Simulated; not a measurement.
`[CH3][Al]([I])[I]` and `[CH3][Al]([Cl])[I]` differ in one atom or group.

PBE0-D4/def2-TZVP geometries, multiplicity 1.

Elements past krypton have def2 core potentials.

```json
{"property": "size of the dipole moment (ωB97M-V/def2-TZVPP) / D", "`[CH3][Al]([I])[I]`": "1.74"}
{"property": "HOMO energy (PBE0/def2-TZVPP) / eV", "`[CH3][Al]([I])[I]`": "-7.60"}
{"property": "LUMO energy (ωB97M-V/def2-TZVPP) / eV", "`[CH3][Al]([I])[I]`": "0.19"}
{"property": "HOMO energy (B3LYP/def2-TZVPP) / eV", "`[CH3][Al]([I])[I]`": "-7.34"}
{"property": "HOMO–LUMO gap (B3LYP/def2-TZVPP) / eV", "`[CH3][Al]([I])[I]`": "5.73"}
{"property": "HOMO–LUMO gap (ωB97M-V/def2-TZVPP) / eV", "`[CH3][Al]([I])[I]`": "9.88"}
```

**Question.** What does the change do to each property? (Best estimate.)

**Answer.** The calculation gave: 
```
                                          property  `[CH3][Al]([Cl])[I]`  shift
size of the dipole moment (ωB97M-V/def2-TZVPP) / D                  1.87   0.13
                HOMO energy (PBE0/def2-TZVPP) / eV                 -7.82  -0.22
             LUMO energy (ωB97M-V/def2-TZVPP) / eV                  0.47   0.28
               HOMO energy (B3LYP/def2-TZVPP) / eV                 -7.55  -0.21
             HOMO–LUMO gap (B3LYP/def2-TZVPP) / eV                  6.18   0.45
           HOMO–LUMO gap (ωB97M-V/def2-TZVPP) / eV                 10.41   0.53
```

With PBE0 the HOMO falls by 0.22 eV and the LUMO rises by 0.27 eV, so the gap widens by about 0.49 eV. PBE moves the HOMO by -0.19 eV and ωB97M-V by -0.25 eV. Dipoles are sizes alone; their direction can turn.

B3LYP here is the variant with VWN-RPA as its local correlation; programs differ in this.

Spin–orbit coupling is left out; it splits and shifts lone-pair levels of the heavy atoms by tenths of an eV.

Positive LUMOs are unbound, so they and the gaps depend on the basis.

Wall-clock times of runs on species here (7 atoms): PBE0-D4/def2-TZVPP single point (2 runs), 3.3 to 3.7 s each; B97M-V/def2-TZVPP single point (2 runs), 7.5 to 8 s each; wB97M-V/def2-TZVPP single point (2 runs), 8.5 to 14 s each; PBE0-D4/def2-TZVP relaxation (2 runs), 15 to 23 s each; PBE0-D4/def2-TZVP vibrational analysis (2 runs), 1.7 to 2.1 min each. They ran on 2 to 4 threads (processor not recorded). The program was a development build.
